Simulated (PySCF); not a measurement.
How good is the calculation?

Mapped SMILES: `[CH3:1][O:2][C:3](=[O:4])[c:5]1[cH:6][cH:7][cH:8][n:9][cH:10]1`. Each H is labelled by its parent atom.

PySCF 2.14.0 with density-fitted response routines calculation with GIAO PBE0/pcSseg-1 shieldings and PBE0-D3(BJ)/def2-SVP geometry; no solvent model, equivalent nuclei averaged, one computed conformer, no relativistic terms.

Reference values: estimated from measurements, as parent shift plus tabulated substituent increment (solution, not stated per compound (mostly CDCl3 or CCl4); Pretsch, Buehlmann, Badertscher, Structure Determination of Organic Compounds, 4th ed. (2009)).
| atoms | quantity | reference | computed | computed, scaled |
| --- | --- | --- | --- | --- |
| H(C10) | δ 1H | 9.23 | 9.39 | 9.13 |
| H(C8) | δ 1H | 8.78 | 8.91 | 8.67 |
| H(C6) | δ 1H | 8.29 | 8.57 | 8.35 |
| H(C7) | δ 1H | 7.41 | 7.37 | 7.20 |

Computed shifts are σ(ref) − σ with the named reference compound (TMS for H and C) calculated as an isolated molecule at the same level. The measured values may be among those fitted. Empirical linear scaling, fitted to shifts measured mostly in CDCl3 for H and C (δ vs TMS): 1H (scatter 0.21 ppm rms, 0.22 ppm with the 3 outliers that the fit left out). Occasional misses reach two or three times the rms, and more in compound classes unlike the fitted ones.

How far are the unscaled 1H shifts from the references?

Answers

Mean signed difference +0.13 ppm, mean absolute 0.15 ppm over 4 comparisons; the largest is +0.28 ppm at H(C6) (hydrogen on an aromatic CH).

Cost: the PBE0/pcSseg-1 NMR shielding run behind this (17 atoms in its input) needed 33 s on one thread (processor not recorded).
